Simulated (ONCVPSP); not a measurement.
**calcium: ONCV pseudisation with PBE, scalar-relativistic reference atom.**

ONCVPSP 4.0.1 was run on this input:

```
# ATOM AND REFERENCE CONFIGURATION
# atsym  z   nc   nv     iexc    psfile
  Ca 20.00    3    3        4      upf
#
#   n    l    f
    1    0    2.00
    2    0    2.00
    2    1    6.00
    3    0    2.00
    3    1    6.00
    4    0    1.00
#
# PSEUDOPOTENTIAL AND OPTIMIZATION
# lmax
    3
#
#   l,   rc,      ep,       ncon, nbas, qcut
    0    2.10    0.00    4    8    7.40
    1    1.55    0.00    4    8    8.40
    2    1.90    0.21    4    8    5.10
    3    1.90    0.21    5    7    6.40
#
# LOCAL POTENTIAL
# lloc, lpopt,  rc(5),   dvloc0
    4    5    1.30    0.00
#
# VANDERBILT-KLEINMAN-BYLANDER PROJECTORs
# l, nproj, debl
    0    2    2.60
    1    2    1.20
    2    3    3.40
    3    2    3.40
#
# MODEL CORE CHARGE
# icmod, fcfact, rcfact
    0    0.00    0.00
#
# LOG DERIVATIVE ANALYSIS
# epsh1, epsh2, depsh
   -3.00    5.00    0.02
#
# OUTPUT GRID
# rlmax, drl
    6.00    0.01
#
# TEST CONFIGURATIONS
# ncnf
    4
# nvcnf
#   n    l    f
    3
    3    0    2.00
    3    1    6.00
    4    0    2.00
#
    3
    3    0    2.00
    3    1    6.00
    4    0    0.00
#
    3
    3    0    2.00
    3    1    6.00
    4    0    1.50
#
    3
    3    0    1.00
    3    1    6.00
    4    0    2.00
#
```

Command:

```bash
oncvpsp.x < Ca.dat > Ca.out
```

Output (shortened: citation, most of the input echo, consistency checks and plot data are left out):

```
ONCVPSP  (Optimized Norm-Conservinng Vanderbilt PSeudopotential)
scalar-relativistic version 4.0.1

test_data: must have ncon+3 <= nbas <= ncon+5, l=   3
 for nproj=2
ERROR: test_data found   1 ERROR; stopping
```

The run stopped because the input breaks a rule of the program on the basis size: nbas must lie between ncon + 3 and ncon + 5.

The run took about 0.01 s on one core of a shared server CPU.
